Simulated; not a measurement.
Ionisation ladder of lawrencium, from Lr44+ to Lr65+. Each ion is in the ground configuration listed by NIST, and IE = E(next ion) - E(this ion). Calculated with a radial shooting solver on a logarithmic mesh with Libxc functionals: non-relativistic Kohn-Sham, TPSS, spin-polarised, spherical densities, point nucleus; open shells are filled with parallel spins first (spin-orbit coupling, left out, can overturn this in heavy ions); meta-GGA in the generalised Kohn-Sham scheme; relativity is left out, which matters for an element this heavy.

| species | configuration | E (hartree) | IE, Delta-SCF (eV) | -e(HOMO) (eV) | HOMO | <r> HOMO (bohr) | IE, NIST (eV) | kind | error (eV) |
|---|---|---|---|---|---|---|---|---|---|
| Lr44+ | [Kr] 4d10 4f13 | -32503.5376 | 2287.5 | 2247.9 | 4f down | 0.272 | 2100 | theory | +187.5 |
| Lr45+ | [Kr] 4d10 4f12 | -32419.4747 | 2367.1 | 2327.1 | 4f down | 0.270 | 2190 | theory | +177.1 |
| Lr46+ | [Kr] 4d10 4f11 | -32332.4845 | 2447.6 | 2407.2 | 4f down | 0.268 | 2290 | theory | +157.6 |
| Lr47+ | [Kr] 4d10 4f10 | -32242.5351 | 2529.0 | 2488.2 | 4f down | 0.266 | 2380 | theory | +149.0 |
| Lr48+ | [Kr] 4d10 4f9 | -32149.5956 | 2611.2 | 2570.0 | 4f down | 0.264 | 2470 | theory | +141.2 |
| Lr49+ | [Kr] 4d10 4f8 | -32053.6363 | 2694.1 | 2652.5 | 4f down | 0.262 | 2570 | theory | +124.1 |
| Lr50+ | [Kr] 4d10 4f7 | -31954.6288 | 2800.0 | 2757.3 | 4f up | 0.259 | 2670 | theory | +130.0 |
| Lr51+ | [Kr] 4d10 4f6 | -31851.7304 | 2886.0 | 2842.9 | 4f up | 0.257 | 2780 | theory | +106.0 |
| Lr52+ | [Kr] 4d10 4f5 | -31745.6712 | 2972.9 | 2929.3 | 4f up | 0.256 | 2860 | theory | +112.9 |
| Lr53+ | [Kr] 4d10 4f4 | -31636.4202 | 3060.5 | 3016.6 | 4f up | 0.254 | 2960 | theory | +100.5 |
| Lr54+ | [Kr] 4d10 4f3 | -31523.9472 | 3149.0 | 3104.7 | 4f up | 0.252 | 3060 | theory | +89.0 |
| Lr55+ | [Kr] 4d10 4f2 | -31408.2228 | 3238.3 | 3193.5 | 4f up | 0.250 | 3150 | theory | +88.3 |
| Lr56+ | [Kr] 4d10 4f1 | -31289.2192 | 3328.2 | 3283.1 | 4f up | 0.249 | 3250 | theory | +78.2 |
| Lr57+ | [Kr] 4d10 | -31166.9093 | 3753.3 | 3712.6 | 4d | 0.275 | 3741 | theory | +12.3 |
| Lr58+ | [Kr] 4d9 | -31028.9767 | 3835.0 | 3794.1 | 4d down | 0.274 | 3821 | theory | +14.0 |
| Lr59+ | [Kr] 4d8 | -30888.0424 | 3917.0 | 3876.0 | 4d down | 0.272 | 3906 | theory | +11.0 |
| Lr60+ | [Kr] 4d7 | -30744.0966 | 3999.1 | 3958.0 | 4d down | 0.271 | 3996 | theory | +3.1 |
| Lr61+ | [Kr] 4d6 | -30597.1318 | 4081.4 | 4040.2 | 4d down | 0.270 | 4082 | theory | -0.6 |
| Lr62+ | [Kr] 4d5 | -30447.1440 | 4186.8 | 4144.6 | 4d up | 0.268 | 4165 | theory | +21.8 |
| Lr63+ | [Kr] 4d4 | -30293.2803 | 4271.5 | 4229.1 | 4d up | 0.267 | 4360 | theory | -88.5 |
| Lr64+ | [Kr] 4d3 | -30136.3047 | 4356.5 | 4314.0 | 4d up | 0.266 | 4448 | theory | -91.5 |
| Lr65+ | [Kr] 4d2 | -29976.2079 | 4441.6 | 4399.0 | 4d up | 0.265 | 4540 | theory | -98.4 |

Reference values: NIST Atomic Spectra Database (exp. = measured, semi-emp. = semi-empirical, theory = theoretical value adopted there). The ionisation energy per charge of the ion left behind rises most, in proportion, at Lr57+ ([Kr] 4d10), from 58.390 to 64.713 eV. Relativity is left out here, which matters for elements this heavy. Open shells are spherical and high-spin; term and fine-structure splittings are not resolved.

Time and hardware: 23 timed runs behind this took 0.14 to 0.18 s of wall time each (median 0.15 s), on one thread (processor not recorded).
